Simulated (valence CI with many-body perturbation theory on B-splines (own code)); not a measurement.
Db LXIV: what each term of the Hamiltonian does

Calculated by valence CI with perturbative core correlation (CI+MBPT): six valence electrons over a frozen Dirac-Fock core [Kr], a basis of 7 s, 7 p, 8 d, 6 f, 4 g, 1 h functions for each j, with the one-electron correlation potential Σ1 (screened to all orders), the two-electron term Σ2, the three-electron term Σ3, Breit, model QED; selected single and double excitations, second order for the rest, scaled by the run's own slope (own B-spline code, finite nucleus).

No measured spectrum was set against this ion. As an estimate, large intervals hold to a few tenths of a per cent, small ones and those within an open d or f shell to about a per cent. Among the levels kept, up to 610 cm⁻¹ of a level comes from second order outside the variational space, and about a tenth of that is noise between levels of different J, which matters for small intervals. The list stops below the first excitations out of the core. Only levels of the ground parity were solved; by the run's estimate the other parity begins above the list, which can be wrong where configurations are misplaced.

Each rung adds one term. CI alone is the Dirac-Coulomb CI over the frozen core; QED comes last and gives the full result, which names the levels. Energies are above (4d3/2^4 4d5/2^2) J=4 on the same rung, in cm⁻¹.

Levels are named by their leading jj configuration (3d3/2^4 stands for four electrons in 3d with j = 3/2), which in mixed levels can hold well under half, so a name can repeat and another be missing. Letters in brackets count levels of one name in rising energy.

```csv
Level,CI alone,+ Σ1,+ Σ2,+ Σ3,+ Breit,Full
(4d3/2^4 4d5/2^2) J=2,39306,39309,39589,38285,40354,40346
(4d3/2^4 4d5/2^2) J=0,139569,139581,142497,139793,144142,144141
(4d3/2^3 4d5/2^3) J=3 [a],867993,870091,874859,874973,863112,865076
(4d3/2^3 4d5/2^3) J=4 [a],872653,874749,878395,878454,865352,867306
(4d3/2^3 4d5/2^3) J=1 [a],891555,893651,899773,899073,888644,890592
(4d3/2^3 4d5/2^3) J=5,921708,923819,925399,924533,908401,910346
(4d3/2^3 4d5/2^3) J=6,928112,930233,930760,929818,911383,913330
(4d3/2^3 4d5/2^3) J=2 [a],952535,954638,958302,955706,943530,945485
(4d3/2^3 4d5/2^3) J=3 [b],963166,965277,968055,966223,952833,954791
(4d3/2^3 4d5/2^3) J=0,1001000,1003110,1005070,1002660,990523,992454
(4d3/2^3 4d5/2^3) J=1 [b],1031520,1033630,1036450,1033470,1023630,1025580
(4d3/2^3 4d5/2^3) J=4 [b],1039630,1041750,1043860,1040600,1026890,1028850
(4d3/2^3 4d5/2^3) J=3 [c],1042480,1044600,1046460,1043200,1031160,1033120
(4d3/2^3 4d5/2^3) J=2 [b],1042870,1045000,1047910,1044760,1033140,1035110
(4d3/2^2 4d5/2^4) J=2,1763920,1768100,1778750,1777720,1753730,1757650
(4d3/2^2 4d5/2^4) J=0,1773640,1777820,1789600,1788900,1765960,1769850
(4d3/2^2 4d5/2^4) J=4,1800220,1804420,1812900,1811320,1784300,1788220
(4d3/2^2 4d5/2^4) J=3 [a],1809510,1813700,1822160,1820720,1795240,1799150
(4d3/2^2 4d5/2^4) J=5,1829090,1833300,1839940,1838320,1808870,1812780
```

Q: How does the ionisation energy move along the ladder, and which term matters most?

A: CI alone 4322.3, + Σ1 4325.2, + Σ2 4330.0, + Σ3 4329.9, + Breit 4327.2, + QED 4327.2 eV. The largest step is Σ2, 4.8 eV. NIST lists 4326 ± 19 eV (theoretical).

Cost: the run behind this took 16 min on one thread of Intel Xeon at 2.3 GHz. The host was shared with other jobs.
